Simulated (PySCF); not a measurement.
Species: C₂H₇BBrN.
Numbering: `[CH3:1][CH2:2][B:3]([NH2:4])[Br:5]` (hydrogens: H6, H7, H8 on C1; H9, H10 on C2; H11, H12 on N4)

Level of theory: PBE0-D3(BJ)/def2-SVP geometry optimisation, gas phase (PySCF).

Q: List the bond lengths, angles and torsions at this level.

A: 
```tsv
bond	length (bohr)	order
C1–C2	2.882	single
C2–B3	2.971	single
B3–N4	2.625	single
B3–Br5	3.684	single
C1–H6, C1–H7, C1–H8	2.082	single
C2–H9, C2–H10	2.088	single
N4–H11, N4–H12	1.912	single
```

Bonds in one row agree within 0.02 bohr and their mean is given. Orders are formal, as drawn. A selection of angles:
```tsv
angle	degrees
C2–C1–H6	112.1
H6–C1–H7	106.9
C1–C2–B3	115.7
C1–C2–H9	110.7
B3–C2–H9	107.4
H9–C2–H10	104.0
C2–B3–N4	123.8
C2–B3–Br5	119.1
N4–B3–Br5	117.2
B3–N4–H11	123.3
B3–N4–H12	122.0
H11–N4–H12	114.7
```

Dihedral angles: C1–C2–B3–N4 0° (synperiplanar).

Of the pairs four or more bonds apart, C1···H12 is among the closest relative to their van der Waals radii: 2.69 Å, 93 % of the sum of Bondi's values. The 5 heavy atoms lie in one plane (0.003 Å rms). B3 (three-coordinate boron) is planar (angles 123.8°, 119.1° and 117.2°, sum 360.0°, 0.00 Å off the plane of its three neighbours). N4 (boron-bound nitrogen) is planar (angles 123.3°, 122.0° and 114.7°, sum 360.0°, 0.00 Å off the plane of its three neighbours).

Point group: Cs (tolerance 0.08 Å). No frequency check. The numbers are those of one conformer.

The run took 18 s wall on an Intel Xeon Platinum 8488C with one thread, shared host, and the process peaked at 0.54 GiB of memory. This is the geometry optimisation.
